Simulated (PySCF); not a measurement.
Geometry (Å), X unknown:
```tsv
atom	x	y	z
X1	-0.03	-0.03	-2.57
C2	0.03	-0.02	-0.22
N3	0.05	0.00	0.94
C4	0.05	0.01	2.35
H5	-0.99	-0.02	2.71
H6	0.54	0.93	2.70
H7	0.59	-0.87	2.72
F8	1.90	-0.03	-2.93
F9	-1.01	1.64	-2.86
F10	-1.00	-1.70	-2.86
```

Total charge 0, multiplicity 1, PBE0-D3(BJ)/def2-SVP geometry.

GIAO shieldings of the other atoms, PBE0, x2c-TZVPall-2c with free s on X and pcSseg-1 elsewhere, two-component X2C with screened spin–orbit coupling, gas phase (PySCF).

```csv
atoms,spin-free (ppm),with spin–orbit (ppm)
F8/F9/F10,390.8,392.3
N3,84.4,84.8
C2,38.9,35.1
C4,157.6,158.1
H5/H6/H7,27.83,27.84
```

The difference holds spin–orbit coupling and the nuclei's own spin-dependent field terms, which count from fluorine on.

**Question.** What is X, and roughly what is its own shielding with spin–orbit coupling?

**Answer.** X is indium (In); σ = 4310 ppm at X1. The compound is In(CNMe)F3, C₂H₃F₃InN.

Cost: of two timed runs behind this (inputs of 10 atoms), the shorter took 63 s of wall time and the longer 3 min, on one thread of Arm Neoverse V1. The hosts were shared, so the times are rough.
